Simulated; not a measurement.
Values are calculated unless marked as measured or tabulated.
Neutral roentgenium inside a hard spherical wall (all orbitals vanish at R), configuration held at [Rn] 5f14 6d10 7s1 and not refilled when levels cross. Code: a radial shooting solver on a logarithmic mesh with Libxc functionals. Model: scalar-relativistic Kohn-Sham, LDA (Slater exchange, VWN5 correlation), spin-polarised, spherical densities, finite nucleus; open shells are filled with parallel spins first (spin-orbit coupling, left out, can overturn this in heavy ions); Fermi nuclear charge, rms radius 6.05 fm (estimated from 0.836 A^(1/3) + 0.57 fm). Eigenvalues in eV for spin up, with the zero of energy where the potential of the charges vanishes at infinity; a dash marks a level that is unbound or too diffuse for the functional's potential to be trusted. A positive occupied level is held by the wall or, in an anion where self-interaction has pushed it up, behind a barrier. The pressure on the wall is -dE/dV.

[
 {"R (bohr)": "free", "E (hartree)": "-45759.6033", "kinetic (hartree)": "60047.678", "e(5f)": "-63.308", "e(6p)": "-56.496", "e(7s)": "-8.848", "e(6d)": "-6.767", "e(7p, empty)": "-1.029", "e(7d, empty)": "-", "pressure (GPa)": "0"},
 {"R (bohr)": "20", "E (hartree)": "-45759.6033", "kinetic (hartree)": "60047.678", "e(5f)": "-63.308", "e(6p)": "-56.496", "e(7s)": "-8.848", "e(6d)": "-6.767", "e(7p, empty)": "-1.029", "e(7d, empty)": "0.986", "pressure (GPa)": "< 0.0001"},
 {"R (bohr)": "12", "E (hartree)": "-45759.6033", "kinetic (hartree)": "60047.678", "e(5f)": "-63.307", "e(6p)": "-56.496", "e(7s)": "-8.848", "e(6d)": "-6.766", "e(7p, empty)": "-0.997", "e(7d, empty)": "2.251", "pressure (GPa)": "< 0.0001"},
 {"R (bohr)": "7", "E (hartree)": "-45759.5998", "kinetic (hartree)": "60047.714", "e(5f)": "-63.126", "e(6p)": "-56.320", "e(7s)": "-8.704", "e(6d)": "-6.610", "e(7p, empty)": "-0.152", "e(7d, empty)": "6.756", "pressure (GPa)": "0.254"},
 {"R (bohr)": "3.5", "E (hartree)": "-45758.7035", "kinetic (hartree)": "60052.450", "e(5f)": "-52.658", "e(6p)": "-46.861", "e(7s)": "2.345", "e(6d)": "2.445", "e(7p, empty)": "20.694", "e(7d, empty)": "47.629", "pressure (GPa)": "302"},
 {"R (bohr)": "2.5", "E (hartree)": "-45753.4557", "kinetic (hartree)": "60075.353", "e(5f)": "-28.417", "e(6p)": "-26.065", "e(7s)": "41.272", "e(6d)": "27.362", "e(7p, empty)": "80.727", "e(7d, empty)": "132.56", "pressure (GPa)": "4940"},
 {"R (bohr)": "2", "E (hartree)": "-45739.8389", "kinetic (hartree)": "60131.428", "e(5f)": "5.413", "e(6p)": "5.936", "e(7s)": "116.93", "e(6d)": "70.186", "e(7p, empty)": "183.84", "e(7d, empty)": "260.42", "pressure (GPa)": "29400"},
 {"R (bohr)": "1.5", "E (hartree)": "-45677.5488", "kinetic (hartree)": "60368.654", "e(5f)": "93.493", "e(6p)": "113.52", "e(7s)": "370.27", "e(6d)": "212.50", "e(7p, empty)": "495.33", "e(7d, empty)": "615.92", "pressure (GPa)": "272000"}
]

Timing: 8 timed runs behind this took 0.39 to 0.5 s of wall time each (median 0.43 s), on one thread (processor not recorded).
